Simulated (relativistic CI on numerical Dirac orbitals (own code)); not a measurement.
**Cf XCIII: computed level list**

These numbers are calculated, not measured: Dirac-Coulomb-Breit CI, orbitals from a KLI potential per configuration, model QED, unscaled Slater integrals (own radial code, finite nucleus).

Configurations in the expansion (outside the closed core 1s2): 2s2 2p2, 2s 2p3, 2p4, 2s2 2p 3s, 2s2 2p 3p, 2p3 3s, 2s2 2p 3d, 2p3 3p, 2p3 3d, 2s 2p2 3s, 2s 2p2 3p, 2s 2p2 3d, 2s2 2p 4s, 2s2 2p 4p, 2s2 2p 4d, 2s2 2p 4f, 2s2 3s2, 2s2 3s 3p, 2s2 3s 3d, 2s2 2p 5s, 2s2 3p2, 2s2 2p 5p, 2s2 2p 5d, 2s2 2p 5f, 2s2 2p 5g, 2s2 3p 3d, 2s 2p2 4s, 2s 2p 3s2, 2s2 3d2, 2s 2p2 4p, 2s 2p2 4d, 2s 2p2 4f, 2s 2p 3s 3p, 2s 2p 3s 3d, 2s 2p 3p2, 2s 2p 3p 3d. Levels of other configurations are missing.

The lowest level is 2s2 2p2 3P_0, with 67 % of that term; Hund's rules for 2s2 2p2 give 3P with J = 0, in agreement.

```
No.  Configuration  Term  J   E (Ry)    %  Next component (%)  Lifetime (s)        jj configuration (%)
  1        2s2 2p2    3P  0     0.00   67               33 1S                             2p1/2^2 (100)
  2        2s2 2p2    3P  1   402.99  100                          1.09e-12           2p1/2 2p3/2 (100)
  3        2s2 2p2    1D  2   404.09   66               34 3P      5.75e-11           2p1/2 2p3/2 (100)
  4         2s 2p3   3P°  2   439.54   50              24 5S°      1.35e-11              2s 2p3/2 (100)
  5         2s 2p3   1P°  1   449.33   32              29 3D°      4.01e-15              2s 2p3/2 (100)
  6        2s2 2p2    3P  2   811.91   66               34 1D      3.29e-13                2p3/2^2 (99)
  7        2s2 2p2    1S  0   819.05   67               33 3P      3.14e-13                2p3/2^2 (99)
  8         2s 2p3   5S°  2   840.19   51              46 3D°      1.61e-14      2s 2p1/2 2p3/2^2 (100)
  9         2s 2p3   3D°  3   843.50  100                          1.71e-14      2s 2p1/2 2p3/2^2 (100)
 10         2s 2p3   3P°  0   851.91  100                          5.20e-15      2s 2p1/2 2p3/2^2 (100)
 11         2s 2p3   3S°  1   854.30   54              44 3D°      2.64e-15      2s 2p1/2 2p3/2^2 (100)
 12         2s 2p3   1D°  2   854.50   74              21 3D°      2.67e-15      2s 2p1/2 2p3/2^2 (100)
 13         2s 2p3   3P°  1   855.05   65              33 1P°      4.94e-15      2s 2p1/2 2p3/2^2 (100)
 14            2p4    3P  2   893.14   67               33 1D      2.73e-15                2p3/2^2 (99)
 15            2p4    1S  0   900.42   65               34 3P      2.60e-15                2p3/2^2 (99)
 16         2s 2p3   3P°  2  1255.98   50              21 5S°      5.34e-15            2s 2p3/2^3 (100)
 17         2s 2p3   1P°  1  1265.71   34              27 3D°      2.22e-15            2s 2p3/2^3 (100)
 18            2p4    3P  1  1299.32  100                          1.77e-15         2p1/2 2p3/2^3 (100)
 19            2p4    1D  2  1300.43   67               33 3P      1.79e-15         2p1/2 2p3/2^3 (100)
 20      2s2 2p 3s   3P°  0  1535.59  100                          9.37e-16              2p1/2 3s (100)
 21      2s2 2p 3s   3P°  1  1535.83   67              33 1P°      8.06e-16              2p1/2 3s (100)
 22      2s2 2p 3p    3D  1  1545.73   74               22 1P      5.72e-14           2p1/2 3p1/2 (100)
 23      2s2 2p 3p    3P  0  1552.11   66               33 1S      3.15e-14            2p1/2 3p1/2 (99)
 24      2s 2p2 3s    5P  1  1570.00   39               33 3S      9.37e-16         2s 2p1/2^2 3s (100)
 25      2s 2p2 3s    3P  0  1574.83   67               32 1S      9.80e-16          2s 2p1/2^2 3s (99)
 26      2s 2p2 3p   3P°  1  1581.31   33              19 5D°      5.12e-16      2s 2p1/2^2 3p1/2 (100)
 27      2s 2p2 3p   3P°  0  1581.61   54              39 5D°      4.65e-14      2s 2p1/2^2 3p1/2 (100)
 28      2s2 2p 3p    3D  2  1667.57   51               33 1D      2.08e-14           2p1/2 3p3/2 (100)
 29      2s2 2p 3p    3P  1  1667.71   49               30 3S      2.47e-14           2p1/2 3p3/2 (100)
 30      2s2 2p 3d   3F°  2  1674.08   75              20 1D°      1.16e-15           2p1/2 3d3/2 (100)
 31      2s2 2p 3d   3D°  1  1676.21   50              33 1P°      1.28e-16           2p1/2 3d3/2 (100)
 32      2s 2p2 3p   3P°  2  1701.31   24    17 2s2 2p 3d 3P°      5.51e-16       2s 2p1/2^2 3p3/2 (64)
 33      2s 2p2 3p   3D°  1  1702.98   29              27 3P°      7.40e-16      2s 2p1/2^2 3p3/2 (100)
 34      2s2 2p 3d   3F°  3  1702.98   45              33 1F°      2.03e-16           2p1/2 3d5/2 (100)
 35      2s2 2p 3d   3P°  2  1703.69   31              23 3D°      3.11e-16            2p1/2 3d5/2 (64)
 36      2s 2p2 3d    3D  1  1708.81   49               33 5F      1.22e-15      2s 2p1/2^2 3d3/2 (100)
 37      2s 2p2 3d    3D  2  1709.13   30               17 3F      1.07e-15      2s 2p1/2^2 3d3/2 (100)
 38            2p4    3P  0  1712.64   66               34 1S      1.33e-15               2p3/2^4 (100)
 39      2s 2p2 3d    3D  3  1736.75   40               16 5D      2.03e-16      2s 2p1/2^2 3d5/2 (100)
 40      2s 2p2 3d    3D  2  1738.40   27               24 3F      2.02e-16      2s 2p1/2^2 3d5/2 (100)
 41      2s2 2p 3s   3P°  2  1946.55   99        1 2p3 3s 3P°      1.29e-15               2p3/2 3s (99)
 42      2s2 2p 3s   1P°  1  1947.58   66              33 3P°      6.68e-16               2p3/2 3s (99)
 43      2s2 2p 3p    3D  2  1959.17   48               33 1D      2.86e-14            2p3/2 3p1/2 (98)
 44      2s2 2p 3p    3P  1  1959.19   49               28 3S      2.63e-14            2p3/2 3p1/2 (98)
 45      2s 2p2 3s    5P  2  1971.04   83                8 3P      1.54e-15      2s 2p1/2 2p3/2 3s (99)
 46      2s 2p2 3s    3D  3  1974.02   65               35 5P      1.35e-15     2s 2p1/2 2p3/2 3s (100)
 47      2s 2p2 3s    3P  1  1974.37   62               21 5P      7.07e-16      2s 2p1/2 2p3/2 3s (99)
 48      2s 2p2 3s    3D  2  1977.26   38               37 3P      7.30e-16     2s 2p1/2 2p3/2 3s (100)
 49      2s 2p2 3p   5P°  1  1981.84   39              30 5D°      1.37e-15  2s 2p1/2 2p3/2 3p1/2 (100)
 50      2s 2p2 3p   5D°  2  1982.64   44              27 3D°      7.69e-16  2s 2p1/2 2p3/2 3p1/2 (100)
 51      2s 2p2 3s    3D  1  1983.74   49               44 1P      6.02e-16     2s 2p1/2 2p3/2 3s (100)
 52      2s 2p2 3s    3P  0  1983.88  100                          5.86e-16     2s 2p1/2 2p3/2 3s (100)
 53      2s 2p2 3p   3D°  3  1984.76   32              29 3F°      5.30e-16  2s 2p1/2 2p3/2 3p1/2 (100)
 54      2s 2p2 3s    1D  2  1984.98   41               37 3P      1.09e-15     2s 2p1/2 2p3/2 3s (100)
 55      2s 2p2 3s    3P  1  1985.04   75               14 5P      1.22e-15     2s 2p1/2 2p3/2 3s (100)
 56      2s 2p2 3p   3P°  2  1990.48   44              15 3D°      6.97e-16  2s 2p1/2 2p3/2 3p1/2 (100)
 57      2s 2p2 3p   3D°  1  1993.61   58              16 3P°      5.05e-16  2s 2p1/2 2p3/2 3p1/2 (100)
 58      2s 2p2 3p   3P°  0  1993.65   50              27 5D°      4.63e-16  2s 2p1/2 2p3/2 3p1/2 (100)
 59      2s 2p2 3p   3F°  2  1993.67   43              25 3D°      7.91e-16  2s 2p1/2 2p3/2 3p1/2 (100)
 60      2s 2p2 3p   1P°  1  2000.18   29              27 3D°      6.45e-16   2s 2p1/2 2p3/2 3p1/2 (99)
 61         2p3 3s   3P°  2  2019.69   49              23 5S°      1.40e-15               2p3/2 3s (99)
 62         2p3 3s   1P°  1  2020.76   32              27 3D°      7.01e-16               2p3/2 3s (99)
 63         2p3 3p    3D  2  2029.62   25               22 1D      3.20e-16            2p3/2 3p1/2 (99)
 64         2p3 3p    3P  1  2029.68   33               19 5P      3.18e-16            2p3/2 3p1/2 (99)
 65      2s2 2p 4s   3P°  0  2059.50  100                          1.31e-15              2p1/2 4s (100)
 66      2s2 2p 4s   3P°  1  2059.55   67              33 1P°      1.23e-15              2p1/2 4s (100)
 67      2s2 2p 4p    3D  1  2063.64   74               22 1P      2.30e-15           2p1/2 4p1/2 (100)
 68      2s2 2p 4p    3P  0  2065.81   67               33 1S      2.34e-15           2p1/2 4p1/2 (100)
 69      2s2 2p 3p    3D  3  2077.01   99         1 2p3 3p 3D      1.62e-14            2p3/2 3p3/2 (99)
 70      2s2 2p 3p    1P  1  2077.14   55               37 3S      1.57e-14            2p3/2 3p3/2 (99)
```

Energies count from the lowest computed level; ° marks odd parity; lifetimes are radiative, by E1, M1, E2, M2 decay to levels of this space only. Filled j subshells are mostly left out of the jj labels.

The mean weight of the leading LS term, summed over parents, in these 70 levels is 58 %, and that of the leading jj configuration (from the same eigenvectors) 99 %, so jj coupling describes them better and the LS labels are nominal.

At this charge energies of transitions that change n are usually good to better than 1 %, and those within a shell (Δn = 0) to a few per cent.

LS names give the leading component of a level, which can be under half, so a name can repeat, a term be missing and a line seem to break the LS rules.

Time and hardware: the calculation behind this took 3.4 s on one thread (processor not recorded).
